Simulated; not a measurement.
Reactions of `C[SiH](O)[GeH2][OH]`.

Program: an electronic-structure code. Geometries: PBE0-D4/def2-TZVP. ΔE: electronic, gas phase. CCSD(T)/CBS adds triple-zeta CCSD(T) − MP2 to the extrapolated MP2 energy (def2 sets, frozen cores). This one scheme is used for every species, atoms too. Functionals use def2-TZVPP. Open shells (•) are unrestricted, without spin–orbit coupling. Spin–orbit coupling would lower the free atoms: a little for C, O, Si; clearly for Ge. For Ge outer-core shells are correlated without core-valence functions, so the limit isn't a true one: a few kJ/mol of doubt a bond, and 10 to 20 or more in all where bonds break to atoms. Scalar relativity is left out up to krypton. One conformer a species, not always the lowest.

```
                                                                           reaction  r2SCAN-D4 (eV)
                             `C[SiH](O)[GeH2][OH]` + H₂ → `C[SiH2][GeH2][OH]` + H₂O            0.71
                    `C[SiH](O)[GeH2][OH]` + CH₃NH₂ → `C[NH][GeH2][OH]` + `C[SiH2]O`           -0.10
                             `C[SiH](O)[GeH2][OH]` + H₂ → `O[SiH2][GeH2][OH]` + CH₄           -0.18
`C[SiH](O)[GeH2][OH]` + `C=C[SiH](O)O` → `C=C[Si@@H](O)O[Si@@H](C)O` + `[OH][GeH3]`           -1.35
                             `C[SiH](O)[GeH2][OH]` → `[CH3]`• + `O[SiH][GeH2][OH]`•            3.61
                   `C[SiH](O)[GeH2][OH]` + ethylene → `C=C[SiH](O)[GeH2][OH]` + CH₄           -0.18
                       `C[SiH](O)[GeH2][OH]` + CH₃OH → `CO[SiH](C)O` + `[OH][GeH3]`           -1.15
                                `C[SiH](O)[GeH2][OH]` → `[OH][GeH2][OH]` + `C[SiH]`            3.21
                        `C[SiH](O)[GeH2][OH]` + `BO` → `C[SiH](O)BO` + `[OH][GeH3]`            0.39
                               `C[SiH](O)[GeH2][OH]` → C• + Ge• + 8 H• + 2 O• + Si•           46.61
```

(1) Give the CCSD(T)/CBS values in the same order. (An estimate is asked.)

Largest T1 diagnostic: 0.014, for `O[SiH][GeH2][OH]`•.

## Answers

(1) The program gave: 0.65, -0.16, -0.19, -1.36, 3.97, -0.17, -1.15, 3.01, 0.40, 46.80 eV.

Wall times of runs on species here (2 to 18 atoms): PBE0-D4/def2-TZVPP single point (22 runs), 0.05 to 13 s each on 2 to 4 threads, plus one NVIDIA H100 GPU for 4 of the runs; PBE0-D4/def2-TZVP vibrational analysis (16 runs), 0.15 s to 5.6 min each on 2 to 4 threads. They ran on various AMD EPYC, Arm Neoverse and Intel Xeon processors (where recorded). Some hosts and some GPUs were shared, so the times are rough. The program was a development build.
